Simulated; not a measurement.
Geometry (Å), basis def2-TZVP:
```xyz
4

Ru    -0.00885    -0.01382     0.02489
O      1.47761    -0.30355    -0.76717
O     -0.50880    -0.79404     1.43036
O     -0.92012     1.17358    -0.80007
```

Output of a run of the program:

```
Functional definition: PBE0
integrals: 0.05 GiB planned
831 factors; their error is unknown
mean field: 0.59 GiB planned
mean field evaluation 1: about -8698.3518 eV, gradient 7.6e1 eV
mean field evaluation 2: about -8515.4113 eV, gradient 2.3e2 eV
mean field evaluation 4: about -8708.1471 eV, gradient 4.9e1 eV
mean field evaluation 8: about -8717.0273 eV, gradient 9.0e-1 eV
mean field evaluation 16: about -8717.0797 eV, gradient 8.9e-3 eV
mean field evaluation 32: about -8717.0797 eV, gradient 2.8e-5 eV
mean field -8717.07971937 eV, -320.3467710380 hartree, gradient 2.8e-5 eV, S^2 2.204550; 2 other end points of the search recorded, 0 dependent functions left out
reference -8717.07975557 eV, -320.3467723682 hartree; 21, 19 occupied and 112, 114 virtual orbitals, 831 factors
Total energy: -8717.07975557 eV, -320.3467723682 hartree
```

**Question.** Write an input that produces this run.

**Answer.** One answer among several that fit: 
Input:
```yaml
crystal:
  periodic: [false, false, false]
  atoms:
    - {symbol: Ru, position_ang: [-0.00885285, -0.01381596, 0.02488760]}
    - {symbol: O, position_ang: [1.47761042, -0.30354551, -0.76717079]}
    - {symbol: O, position_ang: [-0.50879939, -0.79404359, 1.43036356]}
    - {symbol: O, position_ang: [-0.92012034, 1.17357687, -0.80007459]}
basis:
  gaussian:
    orbitals: def2-TZVP
hamiltonian:
  xc: {name: PBE0}
magnetization: {spin_polarized: true, initial_magnetization: 2}
```

This is an excited triplet: at this geometry the singlet lies 0.87 eV lower at RI-MP2/CBS(def2-TZVPPD,def2-QZVPPD)+[CCSD(T)-MP2]/def2-SVPD.

The determinant is spin-contaminated: <S^2> is 2.20 against 2.00 for a pure state.
